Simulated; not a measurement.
Trial structure: WF5(OH), multiplicity 1.

```xyz
8

W     -0.1430     0.3049    -0.0767
F     -0.9214     1.8892    -0.3977
F      1.3160     1.1853     0.7030
F      0.7413     0.3986    -1.6874
F     -1.0591     0.2728     1.5715
F     -1.6231    -0.5464    -0.8833
O      0.6279    -1.3195     0.3066
H      1.0613    -2.1849     0.4639
```
Charge 0, spin multiplicity 1.

Task: What does the optimisation end at, by PBE0/def2-TZVP with def2 ECPs, unrestricted as run?

Result: After 4 energy evaluations the energy has fallen by 3.32 kcal/mol and the intended bonds are there, in a shape that is octahedral, trans F/F, F/F, F/O. The end point (C4v): saddle of order 2, 76i, 76i cm⁻¹. The lowest imaginary mode moves mainly H8. W–O–H is almost linear at the start, and the run stopped with it still so, where the bending force is close to zero.
Followed downhill from there, the structure relaxes by a further 0.07 kcal/mol and now the bonds are those of the previous point, in a shape that is octahedral, trans F/F, F/F, F/O (now against before: sorted bond angles differing by up to 27°). The end point (Cs): minimum.

Final geometry:
Bonds (Å): W1–F2 1.844, W1–F3 1.845, W1–F4 1.851, W1–F5 1.840, W1–F6 1.845, W1–O7 1.830, O7–H8 0.958; angles (°): F2–W1–F3 87.6, F2–W1–F4 86.4, F2–W1–F5 91.5, F2–W1–F6 87.6, F2–W1–O7 175.4, F3–W1–F4 90.8, F3–W1–F5 89.1, F3–W1–F6 174.8, F3–W1–O7 92.5, F4–W1–F5 177.8, F4–W1–F6 90.8, F4–W1–O7 89.0, F5–W1–F6 89.1, F5–W1–O7 93.1, F6–W1–O7 92.5, W1–O7–H8 150.7.

No other multiplicity that converged ends lower. At the end point <S²> = 0.00. Spin–orbit coupling is left out, which matters for heavy atoms. Bonds are judged by distance (1.2 times the sum of covalent radii, 1.32 for bridging hydrogen, 1.5 where pieces are held stiffly; atoms across a flat four-ring of two O, N, S or halogen bridges, and doubly bridged s-block atoms, are not joined).
